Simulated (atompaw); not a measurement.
Pseudopotential generation for helium: PAW (atompaw), PBE, scalar-relativistic.

The input file (atompaw 4.2.0.5):

```
He 2
GGA-PBE scalarrelativistic loggrid 1500 logderivrange -5 5 251
1 0 0 0 0 0
1 0 1
0 0 0
v
1
0.75 0.60 0.50 0.50
y
-1.7
n
y
0.15
n
custom polynom2 7 10 vanderbiltortho sinc
2 0.5 vpsmatchnc
0.75
0.75
0.75
PWSCFOUT
UPFDX 0.0125d0 UPFXMIN -7.d0 UPFZMESH 2.d0
END
```

Command:

```bash
atompaw < He.input > He.log
```

Resulting log (summary file):

```
[... start of the log left out ...]
 Valence Electron Orbital energies:
  n  l      occupancy      energy
   1  0      1.0000000E+00 -2.8759984E+00

 Total energy
   Total                    :       -3.80429370493513
   Valence                  :       -3.80429370493513

 PAW parameters:
       lmax =            1
         rc =   0.74974407670817311
        irc =          806
   rc_shape =   0.59990151369771372
    rc_vloc =   0.49976311771387660
    rc_core =   0.49976311771387660
   Vloc: VPS match (norm-conservation) with l= 2;e=   5.0000E-01
   Projector type: improved polynomial pseudization + Vanderbilt ortho.
   Sinc^2 compensation charge shape zeroed at   5.9990E-01

 Number of basis functions     3
 No.   n  nodes  l      Energy         Cp coeff         Occ
  1    1    0    0   -0.2875998E+01 -0.2313800E+03  0.1000000E+01
  2  999    1    0   -0.1700000E+01 -0.1271869E+03  0.0000000E+00
  3  999    0    1    0.1500000E+00 -0.9129277E+00  0.0000000E+00

 Eigenvalues of overlap operator (in the basis of projectors):
    1       -1.03890019E+01
    2        3.95506957E+03
    3        1.82412998E+06

The overlap operator has at least one negative eigenvalue!
It might be not positive definite...
Program is stopping.
This probably means that your projectors are too similar
or that your PAW basis is incomplete.
Advice: try to change your input parameters (f.i. : reference energies).
```

The run stopped because the overlap operator built from these waves and projectors is not positive definite.

The run took about 0.21 s on one core of a shared server CPU.
